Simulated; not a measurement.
Reactions of C$_{2}$H$_{10}$OSi$_{2}$ (`CC[SiH](O)[SiH3]`).

Calculated with an electronic-structure code (gas phase, PBE0-D4/def2-TZVP geometries, no zero-point term in ΔE). CCSD(T)/CBS adds triple-zeta CCSD(T) − MP2 to the extrapolated MP2 energy (def2 sets, frozen cores). DFT in def2-TZVPP. Elements past krypton have def2 core potentials. For Ge, Sb outer-core shells are correlated without core-valence functions, which leaves a few kJ/mol of doubt a bond. Scalar relativity is left out up to krypton. Each species was taken in one conformer, which may not be the lowest.

```
                                                                                             reaction  CCSD/CBS(def2) (kJ/mol)  ωB97X-V (kJ/mol)  r2SCAN-D4 (kJ/mol)
`CC[SiH](O)[SiH3]` + `[NH2][Al]([NH2])[O][SiH3]` → `O[SiH]([SiH3])O[SiH3]` + `C[CH2][Al]([NH2])[NH2]`                       48                46                  46
                                  `CC[SiH](O)[SiH3]` + `OC(F)(F)F` → `O[SiH](F)[SiH3]` + `CCC(O)(F)F`                     -184              -173                -169
                                     `CC[SiH](O)[SiH3]` + `CC1C=N1` → `CC[SiH2][SiH3]` + `CC1(O)C=N1`                      136               125                 126
                                         `CC[SiH](O)[SiH3]` + `C=CSC` → `C=C([SiH3])SC` + `CC[SiH2]O`                       -6                -3                  -1
                                `CC[SiH](O)[SiH3]` + `[NH2][SbH2]` → `[SiH3][NH][SbH2]` + `CC[SiH2]O`                      -65               -59                 -54
                             `CC[SiH](O)[SiH3]` + `[OH][Ge][OH]` → `C[O][Ge][OH]` + `C[SiH](O)[SiH3]`                       38                35                  33
                        `CC[SiH](O)[SiH3]` + `F[SiH2]O[SiH3]` → `F[SiH]([SiH3])O[SiH3]` + `CC[SiH2]O`                        6                 4                   4
                                  `CC[SiH](O)[SiH3]` + `C1[SiH2]S1` → `[SiH3][SiH]1CS1` + `CC[SiH2]O`                      -14               -12                 -14
                            `CC[SiH](O)[SiH3]` + `B[Si](F)(F)F` → `CC[SiH](O)F` + `B[Si](F)(F)[SiH3]`                        7                 5                   4
                                         `CC[SiH](O)[SiH3]` + `CC(N)O` → `CC(O)N[SiH3]` + `CC[SiH2]O`                      -52               -48                 -44
```

**Question.** Give the CCSD(T)/CBS values in the same order. (An estimate is asked.)

**Answer.** The program gave: 46, -182, 134, -8, -63, 38, 6, -14, 8, -50 kJ/mol.

Largest T1 diagnostic: 0.015, for `C[O][Ge][OH]`.

Wall times of runs on species here (5 to 15 atoms): PBE0-D4/def2-TZVPP single point (27 runs), 1.1 to 10 s each on 2 to 4 threads, plus one NVIDIA H100 GPU for one of the runs; wB97X-V/def2-TZVPP single point (27 runs), 3 to 17 s each on 2 to 4 threads, plus one NVIDIA H100 GPU for one of the runs; PBE0-D4/def2-TZVP relaxation (27 runs), 13 s to 7.6 min each on 2 to 4 threads, plus one NVIDIA H100 GPU for 2 of the runs; PBE0-D4/def2-TZVP vibrational analysis (22 runs), 32 s to 5 min each on 2 to 4 threads, plus one NVIDIA H100 GPU for one of the runs. They ran on various AMD EPYC, Arm Neoverse and Intel Xeon processors (where recorded). Some hosts and some GPUs were shared with other jobs. The program was a development build.
